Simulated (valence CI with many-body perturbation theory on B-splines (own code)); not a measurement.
Values are calculated unless marked as measured or tabulated.
## Np11+: magnetic and hyperfine properties of the levels

Level of theory: relativistic CI+MBPT: four valence electrons over a frozen Dirac-Fock core [Xe] 4f14 5d10, a basis of 8 s, 8 p, 9 d, 9 f, 6 g, 3 h, 2 i functions for each j, with the one-electron correlation potential Σ1, the two-electron term Σ2, the three-electron term Σ3, Breit, model QED; selected CI, second order for the rest, scaled by the run's own slope (own B-spline code, finite nucleus).

No measured spectrum was set against this ion. As an estimate, levels hold to about 250 cm⁻¹ or 0.2 % of their energy and the worst to 1 %, as in measured heavy ions of charge 2 to 7; those with d or f electrons hold less well. Core correlation moves these levels by up to 22000 cm⁻¹, and in measured spectra 5 to 20 % of such shifts remained as error; rates that hang on mixing are uncertain with them.

A/g_I is the dipole constant over the nuclear g factor μ/I (μ in nuclear magnetons, uniformly magnetised nucleus), B/Q the quadrupole constant per barn. Both hold the static response of the core; the bare values leave it out. Large factors of s and p1/2 electrons are usually good to 5 to 10 %; those of open d and f shells near neutrality can be off by tens of per cent, and small factors of p3/2, d and f electrons come from cancelling terms and can be off by a factor of two or in sign, in half-filled shells by more. B is blank for J = 1/2, where it vanishes, and for nearly pure S terms. Energies count from the lowest level. Levels with J = 0 are left out.

Levels are named by their leading jj configuration (3d3/2^4 stands for four electrons in 3d with j = 3/2), which in mixed levels can hold well under half, so a name can repeat and another be missing. Letters in brackets count levels of one name in rising energy.

```
                         Level  E (cm⁻¹)      g  A/g_I (MHz)  A/g_I bare  B/Q (MHz/b)  B/Q bare
        (6s^2 6p1/2 6p3/2) J=1    113610  1.500       -17300      -16900         7290      6520
        (6s^2 6p1/2 6p3/2) J=2    117170  1.106        17600       16300        10000      8960
        (5f5/2 6s^2 6p1/2) J=3    122350  0.830        16400       15500          955       453
        (5f5/2 6s^2 6p1/2) J=2    135620  0.943        -3700       -3390          851       469
        (5f7/2 6s^2 6p1/2) J=3    136730  1.184       -10900       -9820          158      -427
        (5f7/2 6s^2 6p1/2) J=4    139420  1.093        12100       11600         -618     -1190
            (6s^2 6p3/2^2) J=2    240000  1.257         5130        4270          863       706
        (5f5/2 6s^2 6p3/2) J=3    242800  0.970         2120        1980        -1430     -1480
        (5f5/2 6s^2 6p3/2) J=4    249220  1.123         2090        2120         9170      7920
        (5f5/2 6s^2 6p3/2) J=2    251080  0.977         1250        1370        -6220     -5550
        (5f5/2 6s^2 6p3/2) J=1    255900  0.498        -2810       -1820         1960      1650
        (5f7/2 6s^2 6p3/2) J=3    257330  1.178          554         809        -8330     -7770
        (5f5/2^2 6s^2) J=4 [a]    257750  0.986         1210        1330         1510      1080
        (5f7/2 6s^2 6p3/2) J=5    257770  1.200         2070        2010        16600     14200
        (5f5/2^2 6s^2) J=4 [b]    262010  0.904         1360        1210         3780      2900
            (5f5/2^2 6s^2) J=2    266650  0.782          404         519        -34.9      46.5
        (5f5/2 5f7/2 6s^2) J=5    268570  1.032          644         897         2110      1360
        (5f7/2 6s^2 6p3/2) J=2    271510  0.957         -483        -238         3670      3220
        (5f5/2 5f7/2 6s^2) J=3    274170  1.084          610         911         -822      -683
        (5f5/2 5f7/2 6s^2) J=4    275560  1.147          719        1170         1080       840
            (5f7/2^2 6s^2) J=6    276130  1.158          562         959         2560      1570
            (5f7/2^2 6s^2) J=4    286710  1.093          807         976         1010       810
        (5f5/2 5f7/2 6s^2) J=2    288940  1.245          277         993         8.07      62.6
        (5f5/2 5f7/2 6s^2) J=1    290990  1.500          394         790          705       456
        (5f5/2 5f7/2 6s^2) J=6    291700  1.008          676         815         4440      2940
        (6s 6p1/2^2 6p3/2) J=2    292890  1.599        80700       74700        11500     10200
        (5f5/2 6s 6p1/2^2) J=2    299840  0.611       -46500      -43200         -750     -1030
            (5f7/2^2 6s^2) J=2    300090  1.227          550        1020         -597      -240
        (5f5/2 6s 6p1/2^2) J=3    303490  1.102        38800       36400         -689     -1040
        (5f7/2 6s 6p1/2^2) J=4    314680  1.289        37100       34900        -1920     -2400
        (6s 6p1/2^2 6p3/2) J=1    318530  1.025       -67400      -63500        10800      9750
        (5f7/2 6s 6p1/2^2) J=3    325410  0.987       -24800      -22700        -2140     -2490
        (6s^2 6p1/2 6d3/2) J=2    381470  0.765        22600       21100         1810      1170
        (6s 6p1/2 6p3/2^2) J=2    391510  1.446        38800       35600         2840      2430
(5f5/2 6s 6p1/2 6p3/2) J=3 [a]    394750  1.090        20100       18700        -2700     -2610
(5f5/2 6s 6p1/2 6p3/2) J=2 [a]    400230  1.014         1580        1510        -5710     -5170
```

Time and hardware: the run behind this took 8.6 min of wall time on one thread of Intel Xeon at 2.3 GHz. The host was shared with other jobs.
